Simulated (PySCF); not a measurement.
C2F4, charge -1, doublet, geometry from GFN2-xTB (a state made from the parent by changing its charge; the spin is typed, not shown lowest).

Here is a job for PySCF.
```python
from pyscf import gto, scf, dft

mol = gto.M(
    atom='''
F    -1.40208683   -0.30199118    1.13699616
C    -0.67438902   -0.33860083   -0.04056124
F    -1.47330388    0.40107555   -0.99534071
C     0.69883674   -0.27984565    0.06640714
F     1.42526080   -0.28423375   -1.11249685
F     1.43383143    0.59744702    0.95361079
''',
    basis='6-31g',
    charge=-1,
    spin=1,
    verbose=3,
)

mf = dft.UKS(mol)
mf.xc = 'wb97x'
mf.kernel()
```

Task: What is the computed nuclear repulsion energy (PySCF with WB97X/6-31G)?

Result: 232.5586 Eh

Task: Predict the Mulliken (on the basis functions themselves) charges in atom order from WB97X/6-31G.

Result: F1 -0.38, C2 0.28, F3 -0.40, C4 0.28, F5 -0.38, F6 -0.40

Task: Estimate the total energy that WB97X/6-31G returns for this input.

Result: -475.2658 Eh

Task: Estimate the HOMO energy that WB97X/6-31G returns for this input.

Result: -1.17 eV

Task: What number of basis functions does WB97X/6-31G give?

Result: 54

Task: Give the <S^2> at the level WB97X/6-31G.

Result: 0.765

These values belong to the state on which the SCF converged, which isn't shown to be the lowest.
